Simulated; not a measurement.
Hs+, configuration [Rn] 5f14 6d4 7s2 6f1 (not the ground configuration). All-electron calculation, Dirac Kohn-Sham, LDA (Slater exchange, Perdew-Wang correlation), spin-unpolarised, spherical densities, finite nucleus; open shells are shared between the two j in proportion to 2j + 1; Fermi nuclear charge, rms radius 5.97 fm (estimated from 0.836 A^(1/3) + 0.57 fm). Program: a radial shooting solver on a logarithmic mesh with Libxc functionals.

X-ray form factor f0, the Fourier transform of the density (f0(0) = 107):

sin(theta)/lambda (1/angstrom),f0 (electrons)
0.05,105.127
0.1,101.701
0.15,97.336
0.2,92.439
0.25,87.493
0.3,82.725
0.4,73.977
0.5,66.368
0.6,59.894
0.8,49.906
1,42.788
1.25,36.313
1.5,31.309
2,23.470

Time and hardware: the run behind this took 0.3 s of wall time on one thread (processor not recorded).
